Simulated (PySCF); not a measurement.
Al(H)(OMe)(OSiH3) (CH7AlO2Si), SMILES [AlH]([O][SiH3])[O]C. Atoms are numbered in the order given.

```xyz
12

Al    -0.6771     0.6698     0.8240
H     -1.1884     1.0769     2.2475
O     -1.2708     1.5177    -0.5091
C     -1.1572     1.5634    -1.8915
H     -0.7924     2.5529    -2.2200
H     -0.4625     0.8015    -2.2922
H     -2.1403     1.4024    -2.3684
O      0.4424    -0.5875     0.6164
Si     1.5251    -1.7783     0.2786
H      0.9584    -3.1127     0.6423
H      2.7877    -1.5665     1.0498
H      1.8580    -1.7876    -1.1801
```

Geometry optimised at PBE0-D3(BJ)/def2-SVP. The structure was generated by enumeration; whether it is a known compound was not checked. The values are those of a single conformer.

Level of theory: PBE0/def2-TZVP run with PySCF.

ESP charges are fitted to the potential on shells at 1.4 to 2.0 van der Waals radii. Atomic charges (e):

| atom | Mulliken | Löwdin | IAO | ESP fit | meta-Löwdin |
|---|---|---|---|---|---|
| Al1 | 0.46 | 0.09 | 1.15 | 0.94 | 1.02 |
| H2 | -0.07 | -0.10 | -0.21 | -0.26 | -0.14 |
| O3 | -0.34 | 0.08 | -0.67 | -0.51 | -0.63 |
| C4 | -0.20 | -0.38 | -0.19 | 0.00 | -0.10 |
| H5 | 0.12 | 0.11 | 0.14 | 0.06 | 0.11 |
| H6 | 0.11 | 0.10 | 0.12 | 0.04 | 0.10 |
| H7 | 0.12 | 0.11 | 0.14 | 0.06 | 0.11 |
| O8 | -0.34 | 0.00 | -0.92 | -0.40 | -0.86 |
| Si9 | 0.25 | 0.14 | 0.89 | 0.25 | 0.75 |
| H10 | -0.04 | -0.05 | -0.15 | -0.06 | -0.12 |
| H11 | -0.04 | -0.05 | -0.15 | -0.06 | -0.12 |
| H12 | -0.04 | -0.05 | -0.15 | -0.05 | -0.12 |
